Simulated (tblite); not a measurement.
Record of a relaxation.

Compound: C₄H₁₃NOSi.
Atom-mapped SMILES: `[CH3:1][CH2:2][O:3][Si@H:4]([NH2:5])[CH2:6][CH3:7]` (hydrogens: H8, H9, H10 on C1; H11, H12 on C2; H13 on Si4; H14, H15 on N5; H16, H17 on C6; H18, H19, H20 on C7)

Computed with GFN2-xTB (tblite), gas phase: L-BFGS steps from a force-field or distance-geometry start until the largest atomic force falls under 0.01 eV/Å. 4 of its 170 geometries are shown.

Step 0: E = -651.4058 eV, largest atomic force 2.650 eV/Å
```
atom  x, y, z in Å  |  force x, y, z in eV/Å
C1      2.801   -1.227    0.474   -0.251  -0.555  -0.124
C2      1.793   -0.109    0.152    0.798  -0.448   1.622
O3      0.629   -0.597   -0.403   -1.691   1.795  -0.969
Si4    -0.488    0.687   -0.759    0.964  -0.367   0.551
N5      0.048    2.248   -0.105    0.152  -1.123  -0.460
C6     -2.104    0.310    0.118    0.784   1.413   1.117
C7     -2.510   -1.121   -0.009   -0.856  -0.988   0.600
H8      3.373   -1.436   -0.444   -0.051  -0.111   0.601
H9      2.258   -2.158    0.774    0.451   0.816  -0.210
H10     3.459   -0.910    1.306   -0.280  -0.242  -0.650
H11     2.288    0.591   -0.520   -0.046   0.320   0.148
H12     1.514    0.352    1.134    0.438   0.184  -0.676
H13    -0.762    0.708   -2.185    0.320  -0.100  -0.347
H14    -0.639    2.998   -0.130    0.715  -0.183  -0.092
H15     1.024    2.507   -0.302   -1.051   0.216   0.123
H16    -1.921    0.533    1.207   -0.350  -0.027  -0.852
H17    -2.845    1.047   -0.243    0.066  -0.641   0.326
H18    -1.652   -1.797   -0.225   -0.752   0.536   0.289
H19    -3.012   -1.411    0.953    0.463  -0.200  -0.939
H20    -3.259   -1.206   -0.796    0.179  -0.296  -0.057
```

Step 56: E = -652.1618 eV, largest atomic force 0.048 eV/Å
```
atom  x, y, z in Å  |  force x, y, z in eV/Å
C1      2.640   -1.357    0.428    0.002  -0.024  -0.001
C2      1.938   -0.014    0.291    0.007  -0.011   0.001
O3      0.843   -0.149   -0.574    0.016   0.039  -0.021
Si4    -0.474    0.777   -0.771   -0.026  -0.015   0.037
N5     -0.117    2.397   -0.278   -0.003  -0.004  -0.010
C6     -1.974    0.273    0.288   -0.023  -0.010   0.014
C7     -2.447   -1.145   -0.012    0.008  -0.017   0.019
H8      2.896   -1.734   -0.558    0.017  -0.015  -0.003
H9      1.981   -2.073    0.911   -0.001  -0.020   0.003
H10     3.547   -1.250    1.017   -0.009   0.004   0.012
H11     2.628    0.726   -0.136   -0.008   0.008   0.018
H12     1.614    0.348    1.272   -0.012   0.010  -0.013
H13    -0.718    0.515   -2.192   -0.009   0.026   0.002
H14    -0.858    3.078   -0.260    0.012   0.002  -0.014
H15     0.728    2.821   -0.627   -0.011   0.012  -0.007
H16    -1.745    0.349    1.353    0.030  -0.003  -0.006
H17    -2.801    0.963    0.110   -0.002   0.003  -0.035
H18    -1.659   -1.859    0.212    0.020  -0.013  -0.020
H19    -3.320   -1.405    0.586   -0.003   0.013  -0.012
H20    -2.707   -1.250   -1.063   -0.005   0.014   0.035
```

Step 113: E = -652.1939 eV, largest atomic force 0.010 eV/Å
```
atom  x, y, z in Å  |  force x, y, z in eV/Å
C1      2.369   -1.459    0.410    0.003   0.000   0.002
C2      1.858   -0.026    0.355   -0.004  -0.002  -0.003
O3      1.002    0.136   -0.743    0.004   0.000  -0.002
Si4    -0.430    0.890   -0.860   -0.003  -0.005  -0.008
N5     -0.242    2.565   -0.467    0.004  -0.004   0.004
C6     -1.762    0.261    0.350    0.004  -0.004  -0.004
C7     -2.183   -1.178    0.072    0.005  -0.004   0.000
H8      2.891   -1.702   -0.512   -0.008  -0.003   0.006
H9      1.535   -2.147    0.526    0.001   0.007  -0.001
H10     3.049   -1.581    1.250    0.001  -0.002  -0.007
H11     2.700    0.669    0.237   -0.002  -0.001   0.000
H12     1.343    0.224    1.288   -0.004   0.001   0.001
H13    -0.710    0.540   -2.252    0.000  -0.001   0.009
H14    -1.055    3.158   -0.450   -0.001   0.004   0.001
H15     0.529    3.059   -0.885    0.000   0.004   0.003
H16    -1.391    0.327    1.375   -0.001   0.005   0.005
H17    -2.645    0.899    0.306   -0.004   0.006  -0.007
H18    -1.325   -1.845    0.124    0.004   0.004  -0.005
H19    -2.924   -1.517    0.795   -0.001   0.000   0.005
H20    -2.614   -1.263   -0.923    0.004  -0.003   0.003
```

Step 169: E = -652.1977 eV, largest atomic force 0.006 eV/Å
```
atom  x, y, z in Å  |  force x, y, z in eV/Å
C1      2.257   -1.495    0.393   -0.003   0.002   0.001
C2      1.841   -0.032    0.321    0.003  -0.001  -0.003
O3      0.991    0.173   -0.775    0.002   0.000   0.001
Si4    -0.435    0.940   -0.873    0.000   0.001   0.005
N5     -0.237    2.595   -0.410   -0.001   0.003  -0.001
C6     -1.786    0.281    0.298   -0.002   0.001   0.002
C7     -2.038   -1.214    0.129    0.000   0.002   0.000
H8      2.731   -1.791   -0.539   -0.001   0.000   0.000
H9      1.383   -2.123    0.548    0.004  -0.001   0.001
H10     2.954   -1.646    1.213   -0.004   0.001  -0.001
H11     2.727    0.602    0.185   -0.002   0.000  -0.001
H12     1.351    0.266    1.253    0.001  -0.002  -0.002
H13    -0.710    0.645   -2.278    0.003  -0.005  -0.001
H14    -1.047    3.192   -0.373    0.000   0.004   0.003
H15     0.539    3.102   -0.806   -0.001   0.001   0.000
H16    -1.509    0.477    1.336   -0.002  -0.001  -0.001
H17    -2.722    0.814    0.128    0.004  -0.001  -0.003
H18    -1.125   -1.777    0.311   -0.003  -0.003   0.000
H19    -2.802   -1.566    0.822    0.003   0.000   0.000
H20    -2.369   -1.433   -0.884   -0.001  -0.001   0.000
```

**Question.** Summarise the path.

**Answer.** The energy falls by 18.26 kcal/mol from step 0 to step 169; nine tenths of that is first reached at step 31. It falls at every step. The largest force goes from 2.650 to 0.006 eV/Å. Among the bonds O3–Si4 changes most, from 1.739 to 1.622 Å; the atoms move by 0.631 Å rms after alignment.

**Question.** Follow the three bonds and two angles with the largest change from start to end.

**Answer.** 
```json
{"step": "0", "E above end (kcal/mol)": "18.26", "largest force (eV/Å)": "2.650", "O3–Si4 (Å)": "1.739", "Si4–N5 (Å)": "1.775", "C7–H19 (Å)": "1.124", "C2–O3–Si4 (°)": "111.3", "O3–Si4–H13 (°)": "109.5"}
{"step": "7", "E above end (kcal/mol)": "6.08", "largest force (eV/Å)": "0.304", "O3–Si4 (Å)": "1.638", "Si4–N5 (Å)": "1.737", "C7–H19 (Å)": "1.087", "C2–O3–Si4 (°)": "120.2", "O3–Si4–H13 (°)": "106.7"}
{"step": "15", "E above end (kcal/mol)": "4.09", "largest force (eV/Å)": "0.264", "O3–Si4 (Å)": "1.636", "Si4–N5 (Å)": "1.728", "C7–H19 (Å)": "1.088", "C2–O3–Si4 (°)": "125.2", "O3–Si4–H13 (°)": "101.9"}
{"step": "22", "E above end (kcal/mol)": "2.83", "largest force (eV/Å)": "0.163", "O3–Si4 (Å)": "1.627", "Si4–N5 (Å)": "1.733", "C7–H19 (Å)": "1.092", "C2–O3–Si4 (°)": "129.2", "O3–Si4–H13 (°)": "101.4"}
{"step": "29", "E above end (kcal/mol)": "2.08", "largest force (eV/Å)": "0.220", "O3–Si4 (Å)": "1.622", "Si4–N5 (Å)": "1.730", "C7–H19 (Å)": "1.092", "C2–O3–Si4 (°)": "130.3", "O3–Si4–H13 (°)": "102.0"}
{"step": "37", "E above end (kcal/mol)": "1.09", "largest force (eV/Å)": "0.098", "O3–Si4 (Å)": "1.624", "Si4–N5 (Å)": "1.729", "C7–H19 (Å)": "1.089", "C2–O3–Si4 (°)": "131.1", "O3–Si4–H13 (°)": "99.9"}
{"step": "44", "E above end (kcal/mol)": "0.95", "largest force (eV/Å)": "0.039", "O3–Si4 (Å)": "1.623", "Si4–N5 (Å)": "1.731", "C7–H19 (Å)": "1.089", "C2–O3–Si4 (°)": "131.9", "O3–Si4–H13 (°)": "99.0"}
{"step": "51", "E above end (kcal/mol)": "0.89", "largest force (eV/Å)": "0.049", "O3–Si4 (Å)": "1.621", "Si4–N5 (Å)": "1.731", "C7–H19 (Å)": "1.090", "C2–O3–Si4 (°)": "132.0", "O3–Si4–H13 (°)": "98.5"}
{"step": "59", "E above end (kcal/mol)": "0.80", "largest force (eV/Å)": "0.057", "O3–Si4 (Å)": "1.622", "Si4–N5 (Å)": "1.731", "C7–H19 (Å)": "1.090", "C2–O3–Si4 (°)": "130.7", "O3–Si4–H13 (°)": "98.6"}
{"step": "66", "E above end (kcal/mol)": "0.71", "largest force (eV/Å)": "0.051", "O3–Si4 (Å)": "1.623", "Si4–N5 (Å)": "1.730", "C7–H19 (Å)": "1.090", "C2–O3–Si4 (°)": "129.8", "O3–Si4–H13 (°)": "98.6"}
{"step": "73", "E above end (kcal/mol)": "0.65", "largest force (eV/Å)": "0.066", "O3–Si4 (Å)": "1.625", "Si4–N5 (Å)": "1.729", "C7–H19 (Å)": "1.089", "C2–O3–Si4 (°)": "129.0", "O3–Si4–H13 (°)": "98.7"}
{"step": "81", "E above end (kcal/mol)": "0.46", "largest force (eV/Å)": "0.122", "O3–Si4 (Å)": "1.626", "Si4–N5 (Å)": "1.731", "C7–H19 (Å)": "1.089", "C2–O3–Si4 (°)": "128.6", "O3–Si4–H13 (°)": "97.9"}
{"step": "88", "E above end (kcal/mol)": "0.25", "largest force (eV/Å)": "0.067", "O3–Si4 (Å)": "1.624", "Si4–N5 (Å)": "1.731", "C7–H19 (Å)": "1.090", "C2–O3–Si4 (°)": "129.1", "O3–Si4–H13 (°)": "97.6"}
{"step": "96", "E above end (kcal/mol)": "0.18", "largest force (eV/Å)": "0.035", "O3–Si4 (Å)": "1.623", "Si4–N5 (Å)": "1.729", "C7–H19 (Å)": "1.089", "C2–O3–Si4 (°)": "129.1", "O3–Si4–H13 (°)": "97.6"}
{"step": "103", "E above end (kcal/mol)": "0.13", "largest force (eV/Å)": "0.031", "O3–Si4 (Å)": "1.622", "Si4–N5 (Å)": "1.731", "C7–H19 (Å)": "1.090", "C2–O3–Si4 (°)": "129.6", "O3–Si4–H13 (°)": "97.0"}
{"step": "110", "E above end (kcal/mol)": "0.09", "largest force (eV/Å)": "0.019", "O3–Si4 (Å)": "1.622", "Si4–N5 (Å)": "1.731", "C7–H19 (Å)": "1.090", "C2–O3–Si4 (°)": "130.6", "O3–Si4–H13 (°)": "97.3"}
{"step": "118", "E above end (kcal/mol)": "0.08", "largest force (eV/Å)": "0.011", "O3–Si4 (Å)": "1.622", "Si4–N5 (Å)": "1.731", "C7–H19 (Å)": "1.090", "C2–O3–Si4 (°)": "130.4", "O3–Si4–H13 (°)": "97.3"}
{"step": "125", "E above end (kcal/mol)": "0.08", "largest force (eV/Å)": "0.012", "O3–Si4 (Å)": "1.622", "Si4–N5 (Å)": "1.731", "C7–H19 (Å)": "1.089", "C2–O3–Si4 (°)": "130.3", "O3–Si4–H13 (°)": "97.2"}
{"step": "132", "E above end (kcal/mol)": "0.07", "largest force (eV/Å)": "0.016", "O3–Si4 (Å)": "1.622", "Si4–N5 (Å)": "1.730", "C7–H19 (Å)": "1.089", "C2–O3–Si4 (°)": "130.4", "O3–Si4–H13 (°)": "97.2"}
{"step": "140", "E above end (kcal/mol)": "0.05", "largest force (eV/Å)": "0.025", "O3–Si4 (Å)": "1.622", "Si4–N5 (Å)": "1.731", "C7–H19 (Å)": "1.090", "C2–O3–Si4 (°)": "130.5", "O3–Si4–H13 (°)": "97.3"}
{"step": "147", "E above end (kcal/mol)": "0.04", "largest force (eV/Å)": "0.011", "O3–Si4 (Å)": "1.622", "Si4–N5 (Å)": "1.730", "C7–H19 (Å)": "1.090", "C2–O3–Si4 (°)": "130.7", "O3–Si4–H13 (°)": "97.2"}
{"step": "154", "E above end (kcal/mol)": "0.04", "largest force (eV/Å)": "0.018", "O3–Si4 (Å)": "1.622", "Si4–N5 (Å)": "1.731", "C7–H19 (Å)": "1.090", "C2–O3–Si4 (°)": "130.5", "O3–Si4–H13 (°)": "97.3"}
{"step": "162", "E above end (kcal/mol)": "0.01", "largest force (eV/Å)": "0.028", "O3–Si4 (Å)": "1.622", "Si4–N5 (Å)": "1.731", "C7–H19 (Å)": "1.090", "C2–O3–Si4 (°)": "130.4", "O3–Si4–H13 (°)": "97.5"}
{"step": "169", "E above end (kcal/mol)": "0.00", "largest force (eV/Å)": "0.006", "O3–Si4 (Å)": "1.622", "Si4–N5 (Å)": "1.731", "C7–H19 (Å)": "1.090", "C2–O3–Si4 (°)": "130.5", "O3–Si4–H13 (°)": "97.3"}
```

What follows is the cost of the whole relaxation. Time: 0.97 s wall. Hardware: one thread of an Arm Neoverse V2, shared host with 96 logical CPUs at a one-minute load of 46.
